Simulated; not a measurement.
Pr2+, configuration [Kr] 4d10 4f3 5s1.5 5p6 5f0.5 (fractional occupations, a model configuration). All-electron calculation, scalar-relativistic Kohn-Sham, Wu-Cohen GGA, spin-unpolarised, spherical densities, finite nucleus; Fermi nuclear charge, rms radius 4.8919 fm. Program: a radial shooting solver on a logarithmic mesh with Libxc functionals.

Local quantities along the radius. ELF = 1/(1 + alpha^2) is the electron localisation function; alpha = (tau - tau_W)/tau_unif compares the Pauli kinetic energy density with that of the uniform gas; r v_xc is r times the local exchange-correlation potential (hartree bohr). tau is taken from the large components.

r (bohr)    ELF    alpha   r v_xc
0.002604  0.999  0.02855  -0.1734
0.003056  0.999  0.03066  -0.1923
0.003586  0.999  0.03346  -0.2136
0.004208  0.999  0.03719  -0.2372
0.004978  0.998  0.04249  -0.2645
0.005842  0.998  0.04942  -0.2926
0.006855  0.997  0.05905  -0.3226
0.008045  0.995  0.07274  -0.3537
0.009441  0.991  0.09276  -0.3854
0.01108   0.985   0.1229  -0.4166
0.013     0.972   0.1699  -0.4463
0.01526   0.943   0.2449  -0.4733
0.0179    0.881   0.3668  -0.4967
0.02101   0.760   0.5621  -0.5163
0.02466   0.580   0.8507  -0.5330
0.02893   0.412    1.194  -0.5489
0.03395   0.329    1.428  -0.5667
0.03985   0.346    1.376  -0.5987
0.04676   0.454    1.096  -0.6627
0.05487   0.605   0.8078  -0.7453
0.06439   0.715   0.6316  -0.8196
0.07557   0.747   0.5827  -0.8715
0.08868   0.689   0.6721  -0.8966
0.1041    0.533   0.9368  -0.9000
0.1221    0.369    1.306  -0.8965
0.1445    0.346    1.375  -0.9264
0.1695    0.488    1.025   -1.036
0.1989    0.668   0.7045   -1.152
0.2335    0.752   0.5736   -1.208
0.274     0.707   0.6433   -1.180
0.3215    0.465    1.072   -1.092
0.3773    0.220    1.885  -0.9960
0.4428    0.277    1.614   -1.034
0.5196    0.583   0.8461   -1.204
0.6097    0.741   0.5910   -1.307
0.7155    0.716   0.6304   -1.296
0.8397    0.549   0.9067   -1.206
0.9854    0.333    1.415   -1.097
1.156     0.278    1.613   -1.038
1.357     0.424    1.166   -1.058
1.592     0.621   0.7816   -1.070
1.869     0.685   0.6784   -1.027
2.193     0.605   0.8080  -0.9355
2.574     0.366    1.316  -0.7359
3.02      0.085    3.277  -0.5192
3.544     0.006    13.15  -0.4900
4.192     0.001    32.70  -0.3555
4.92      0.002    23.74  -0.4552
5.773     0.003    17.21  -0.4516
6.775     0.004    15.57  -0.6773
7.951     0.003    17.79  -0.4002
9.33      0.002    24.76  -0.3540
10.95     0.001    42.32  -0.3416
12.85     0.000    94.05  -0.2520
15.08     0.000    284.5  -0.1502

On this mesh the ELF has minima near r = 0.034, 0.14, 0.38, 1.2 bohr, which separate the shells, and maxima near 0.076 (0.75), 0.23 (0.75), 0.61 (0.74), 1.9 (0.68).

The run behind this needed 0.21 s on one thread (processor not recorded).
